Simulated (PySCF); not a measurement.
What moves σ(Si)?

GIAO PBE0/pcSseg-1 on GFN2-xTB geometries (PySCF 2.14.0 with density-fitted response routines, gas phase, non-relativistic):

| SMILES | IAO charge (e) of Si | σ(Si) (ppm) |
| --- | --- | --- |
| C[SiH2]C/C(Cl)=C/CC#N | 0.779 | 383.2 |
| C[SiH2]C/C=C\CC#N | 0.777 | 393.4 |
| C[SiH2]NC/C=C\CC#N | 0.898 | 382.4 |
| C[SiH2]OC/C=C/CC#N | 1.018 | 367.0 |
| C[SiH2]CCCCC#N | 0.770 | 389.1 |
| N#CC/C=C/C[SiH3] | 0.614 | 417.8 |
| N#CC/C=C\C[SiH2]CF | 0.758 | 395.7 |
| C[SiH2]C/C=C/OCC#N | 0.772 | 393.5 |

(1) Fit σ(Si) as a line in the IAO charge of Si. How well does it hold?

(2) A further member, `C[SiH2][C@@H]1C=C[C@@H]1C#N`, has x = 0.758. What does the line predict, and what does the calculation give?

## Answers

(1) σ = 483.0 − 116.2 x, with x in e; correlation -0.94, rms deviation 4.5 ppm, largest 9.3 ppm at `C[SiH2]C/C(Cl)=C/CC#N`. A charge says how many electrons sit at the atom, not how easily they circulate, so such a line holds only within like compounds.

(2) The line gives 394.9 ppm; the calculation 388.2 ppm, a difference of -6.7 ppm, within the usual scatter of the fit.

Cost: 9 timed runs behind this (PBE0/pcSseg-1 NMR shielding; inputs of 16 to 21 atoms) took 17 to 49 s of wall time each (median 24 s), on one thread of AMD EPYC 9B45 or Arm Neoverse V2. The hosts were shared with other jobs.
